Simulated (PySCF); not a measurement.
A series of related molecules.

All values: PBE0/pcSseg-1 (PySCF) at GFN2-xTB geometries, gas phase, one conformer each.

(1) Rank by dipole moment, lowest first.
A. `[F:1][c:2]1[cH:3][cH:4][cH:5][cH:6][c:7]1-[n:8]1[n:9][cH:10][n:11][c:12]1[F:13]` with C6–C7–N8–N9 38°
B. `[F:1][c:2]1[cH:3][cH:4][c:5](-[n:6]2[n:7][cH:8][n:9][c:10]2[F:11])[cH:12][cH:13]1` with C4–C5–N6–N7 170°
C. `[CH3:1][CH:2]([CH3:3])[c:4]1[n:5][nH:6][c:7]([F:8])[n:9]1` with C1–C2–C4–N5 -120°
D. `C#CC1=NNC(F)=N1`
E. `[F:1][c:2]1[n:3][cH:4][n:5][n:6]1-[c:7]1[cH:8][cH:9][cH:10][cH:11][cH:12]1` with N5–N6–C7–C8 -13°

Answers

(1) B (1.04 D), C (1.72 D), D (2.23 D), E (2.61 D), A (3.69 D).

All values together:

```
                  SMILES     formula  μ (D)  HOMO (eV)  LUMO (eV)  lowest IAO charge (e)  highest IAO charge (e)  lowest Hirshfeld charge (e)  highest Hirshfeld charge (e)
      Fc1ccccc1-n1ncnc1F    C8H5F2N3   3.69      -7.49      -1.29             -0.364 (N)              +0.472 (C)                   -0.223 (N)                    +0.183 (C)
C[Si](C)(C)c1n[nH]c(F)n1  C5H10FN3Si   1.77      -7.67       0.01             -0.721 (C)             +1.082 (Si)                   -0.218 (N)                   +0.415 (Si)
       Fc1ncnn1-c1ccccc1     C8H6FN3   2.61      -7.23      -1.16             -0.363 (N)              +0.463 (C)                   -0.224 (N)                    +0.187 (C)
    Fc1ccc(-n2ncnc2F)cc1    C8H5F2N3   1.04      -7.20      -1.23             -0.361 (N)              +0.463 (C)                   -0.222 (N)                    +0.188 (C)
      CC(C)c1n[nH]c(F)n1     C5H8FN3   1.72      -7.63       0.35             -0.417 (C)              +0.474 (C)                   -0.211 (N)                    +0.182 (C)
        C#Cc1n[nH]c(F)n1     C4H2FN3   2.23      -7.55      -0.91             -0.352 (N)              +0.477 (C)                   -0.212 (N)                    +0.189 (C)
```

Conformers: `[F:1][c:2]1[cH:3][cH:4][cH:5][cH:6][c:7]1-[n:8]1[n:9][cH:10][n:11][c:12]1[F:13]` with C6–C7–N8–N9 38°; `[F:1][c:2]1[n:3][cH:4][n:5][n:6]1-[c:7]1[cH:8][cH:9][cH:10][cH:11][cH:12]1` with N5–N6–C7–C8 -13°; `[F:1][c:2]1[cH:3][cH:4][c:5](-[n:6]2[n:7][cH:8][n:9][c:10]2[F:11])[cH:12][cH:13]1` with C4–C5–N6–N7 170°; `[CH3:1][CH:2]([CH3:3])[c:4]1[n:5][nH:6][c:7]([F:8])[n:9]1` with C1–C2–C4–N5 -120°.

Timing: 6 timed runs behind this (PBE0/pcSseg-1 NMR shielding; inputs of 10 to 20 atoms) took 33 s to 2.4 min of wall time each (median 48 s), on one thread of Arm Neoverse V1 or Arm Neoverse V2 (where recorded). Some hosts were shared with other jobs.
